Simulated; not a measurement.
Problem. These are the eigenvalues of the occupied orbitals of an atom or ion with whole-number occupations (eV). All-electron calculation, Dirac Kohn-Sham, B86b exchange with PBE correlation, spin-unpolarised, spherical densities, finite nucleus; Fermi nuclear charge, rms radius of each element as measured or else 0.836 A^(1/3) + 0.57 fm. Program: a radial shooting solver on a logarithmic mesh with Libxc functionals.

orbital  eigenvalue
1s1/2     -145828.9
2s1/2     -28296.82
2p1/2     -27423.46
2p3/2     -21264.39
3s1/2     -7387.548
3p1/2     -6977.184
3p3/2     -5523.805
3d3/2     -4877.956
3d5/2     -4600.938
4s1/2     -2018.343
4p1/2     -1825.834
4p3/2     -1429.523
4d3/2     -1125.849
4d5/2     -1055.897
4f5/2     -655.7977
4f7/2     -636.2482
5s1/2     -506.3765
5p1/2     -426.1041
5p3/2     -322.4692
5d3/2     -204.7990
5d5/2     -189.4376
6s1/2     -112.3701
6p1/2      -87.1665
6p3/2      -68.8612
5f5/2      -59.0542
5f7/2      -56.6346
7p1/2      -30.4071

Which element is it, and in what charge state? The configuration may be excited. Open shells, if any, fill j = l - 1/2 first.

Solution. Z = 101, mendelevium, charge +4: Md4+ in [Hg] 5f11 6p5 7p1. The list shows which subshells hold electrons but not how many an open one holds; the 1s level, -5359.1 hartree, gives Z - s = 103.5 by -(Z - s)^2/2, which with screening and relativity narrows Z to a few neighbours, and the depths of the outer levels then fix element, charge and occupations together.

Time and hardware: the calculation behind this needed 0.2 s of wall time on one thread (processor not recorded).
